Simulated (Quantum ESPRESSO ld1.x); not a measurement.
Np LXXIX, 15 electrons, occupied as [Ne] 3s2 3p3. Method: Dirac Kohn-Sham, LDA (Slater exchange, Perdew-Zunger correlation), spin-unpolarised, spherical densities, point nucleus; open shells are shared between the two j in proportion to 2j + 1; computed with ld1.x of Quantum ESPRESSO 7.5.

Normalised radial functions P(r) = r R(r) (large component), r in bohr:

```
   r/bohr * 3d5/2 (the largest magnitude, 2.95, reaches the edge; | marks zero)
 0.001082 *
 0.001211 *
 0.001365 *
 0.001527 *
 0.001721 *
 0.001925 *
 0.002171 *
 0.002428 *
 0.002738 *
 0.003062 *
 0.003453 *
 0.003862 *
 0.004354 *
  0.00487 *
 0.005491 *
 0.006142 *
  0.00687 *
 0.007746 *
 0.008664 |*
 0.009768 |*
  0.01093 |*
  0.01232 |*
  0.01378 | *
  0.01554 |  *
  0.01738 |  *
  0.01959 |    *
  0.02191 |     *
  0.02471 |       *
  0.02764 |         *
  0.03116 |            *
  0.03485 |               *
   0.0393 |                   *
  0.04395 |                       *
  0.04956 |                            *
  0.05543 |                                 *
   0.0625 |                                       *
  0.06991 |                                            *
  0.07819 |                                                *
  0.08816 |                                                    *
  0.09861 |                                                      *
   0.1112 |                                                      *
   0.1244 |                                                    *
   0.1402 |                                                *
   0.1568 |                                          *
   0.1768 |                                  *
   0.1978 |                           *
    0.223 |                   *
   0.2494 |            *
   0.2812 |       *
   0.3146 |    *
   0.3547 | *
   0.3967 |*
   0.4473 *
   0.5003 *
   0.5641 *
   0.6309 *
   0.7113 *
   0.7956 *
```

3d5/2 (empty): eigenvalue -9854.6 eV, 0 radial nodes, <r> = 0.124 bohr, 90 % of the charge inside 0.189 bohr.

The calculation behind this took 0.79 s of wall time on one thread (processor not recorded).
